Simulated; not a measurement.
Reactions of C$_{2}$H$_{8}$O$_{2}$Si, SMILES `OCC[SiH2]O`.

Gas-phase electronic energies from the program, PBE0-D4/def2-TZVP geometries. CBS: MP2 limit from def2 TZ/QZ plus the TZ coupled-cluster correction, frozen cores. This one scheme is used for every species. DFT in def2-TZVPP. For As, Ge outer-core shells are correlated without core-valence functions, which leaves a few kJ/mol of doubt a bond. Scalar relativity is left out up to krypton. Each species was taken in one conformer, which may not be the lowest.

| reaction | CCSD(T)/CBS(def2) (kJ/mol) |
| --- | --- |
| `OCC[SiH2]O` + `N=C(N)S` → `N=C(S)N[SiH2]O` + `CCO` | -52 |
| `OCC[SiH2]O` + `O[Si](O)(O)O` → `O[SiH2]O[Si](O)(O)O` + `CCO` | -126 |
| `OCC[SiH2]O` + `BF` → `OCCBF` + `O[SiH3]` | 0 |
| `OCC[SiH2]O` + `[AsH3]` → `O[SiH2][AsH2]` + `CCO` | -18 |
| `OCC[SiH2]O` + SiH₄ → `O[SiH2]CC[SiH3]` + H₂O | ? |
| `OCC[SiH2]O` + `CNC` → `CN(C)[SiH2]O` + `CCO` | ? |
| `OCC[SiH2]O` + `F[BH][GeH2][SH]` → `O[SiH2][GeH2][SH]` + `OCCBF` | -25 |
| `OCC[SiH2]O` + `C=C1C=C1Cl` → `OCC[SiH2]Cl` + `C=C1C=C1O` | ? |
| `OCC[SiH2]O` + `CO[SiH2]N` → `CO[SiH2]N[SiH2]O` + `CCO` | -66 |
| `OCC[SiH2]O` + `OCCO` → `OCCOCCO` + `O[SiH3]` | 83 |

Q: Fill in the missing values. (Best estimate.)

A: Computed: `OCC[SiH2]O` + SiH₄ → `O[SiH2]CC[SiH3]` + H₂O: -63.8 kJ/mol; `OCC[SiH2]O` + `CNC` → `CN(C)[SiH2]O` + `CCO`: -59.7 kJ/mol; `OCC[SiH2]O` + `C=C1C=C1Cl` → `OCC[SiH2]Cl` + `C=C1C=C1O`: -3.7 kJ/mol.

Largest T1 diagnostic: 0.014, for `N=C(N)S`.

Wall times of runs on species here (3 to 17 atoms): PBE0-D4/def2-TZVPP single point (25 runs), 0.2 to 13 s each on 2 to 4 threads, plus one NVIDIA H100 GPU for 5 of the runs; PBE0-D4/def2-TZVP vibrational analysis (16 runs), 0.8 s to 4.1 min each on 2 to 4 threads, plus one NVIDIA H100 GPU for one of the runs. They ran on various AMD EPYC, Arm Neoverse and Intel Xeon processors (where recorded). Some hosts and some GPUs were shared with other jobs. The program was a development build.
